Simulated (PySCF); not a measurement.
Isomers of C3H12OSi2, mass 120.043 u with the commonest isotopes. Method: CAM-B3LYP/def2-SVPD in PySCF (dipole) on a GFN2-xTB geometry, gas phase. One conformer each, none proved a minimum here; rigid rotors.

Question: Order these by dipole moment, largest first.
A. `[CH3:1][CH:2]([CH3:3])[Si@H:4]([OH:5])[SiH3:6]` with C1–C2–Si4–O5 -51°, C2–Si4–O5–H 51°
B. `[OH:1][CH2:2][CH2:3][CH:4]([SiH3:5])[SiH3:6]` with H–O1–C2–C3 -168°, O1–C2–C3–C4 68°, C2–C3–C4–Si5 -50°
C. `[CH3:1][CH:2]([CH3:3])[SiH2:4][O:5][SiH3:6]` with C1–C2–Si4–O5 57°

Answer: B (2.85 D), A (1.86 D), C (0.83 D).

Question: Order these by rotational constant C, smallest first.
A. `[CH3:1][CH:2]([CH3:3])[Si@H:4]([OH:5])[SiH3:6]` with C1–C2–Si4–O5 -51°, C2–Si4–O5–H 51°
B. `[CH3:1][CH:2]([CH3:3])[SiH2:4][O:5][SiH3:6]` with C1–C2–Si4–O5 57°
C. `[OH:1][CH2:2][CH2:3][CH:4]([SiH3:5])[SiH3:6]` with H–O1–C2–C3 -168°, O1–C2–C3–C4 68°, C2–C3–C4–Si5 -50°

Answer: B (956.8 MHz), C (1094 MHz), A (1155 MHz).

Question: Order these by rotational constant B, largest first.
A. `[CH3:1][CH:2]([CH3:3])[Si@H:4]([OH:5])[SiH3:6]` with C1–C2–Si4–O5 -51°, C2–Si4–O5–H 51°
B. `[CH3:1][CH:2]([CH3:3])[SiH2:4][O:5][SiH3:6]` with C1–C2–Si4–O5 57°
C. `[OH:1][CH2:2][CH2:3][CH:4]([SiH3:5])[SiH3:6]` with H–O1–C2–C3 -168°, O1–C2–C3–C4 68°, C2–C3–C4–Si5 -50°

Answer: C (1471 MHz), A (1408 MHz), B (1119 MHz).

```json
{"SMILES": "CC(C)[Si@H](O)[SiH3]", "point group": "C1", "Ia (u·Å²)": "157.70", "Ib (u·Å²)": "359.00", "Ic (u·Å²)": "437.41", "κ": "-0.75", "μa (D)": "1.83", "μb (D)": "0.04", "μc (D)": "0.28"}
{"SMILES": "OCCC([SiH3])[SiH3]", "point group": "C1", "Ia (u·Å²)": "155.21", "Ib (u·Å²)": "343.63", "Ic (u·Å²)": "462.16", "κ": "-0.65", "μa (D)": "2.00", "μb (D)": "1.65", "μc (D)": "1.19"}
{"SMILES": "CC(C)[SiH2]O[SiH3]", "point group": "C1", "Ia (u·Å²)": "113.21", "Ib (u·Å²)": "451.78", "Ic (u·Å²)": "528.17", "κ": "-0.91", "μa (D)": "0.49", "μb (D)": "0.61", "μc (D)": "0.28"}
```

Timing: 3 timed runs behind this (TDDFT CAM-B3LYP/def2-SVPD; inputs of 18 atoms) took 62 s to 3 min of wall time each, on one thread of various Arm Neoverse and Intel Xeon processors. The hosts were shared, so the times are rough.
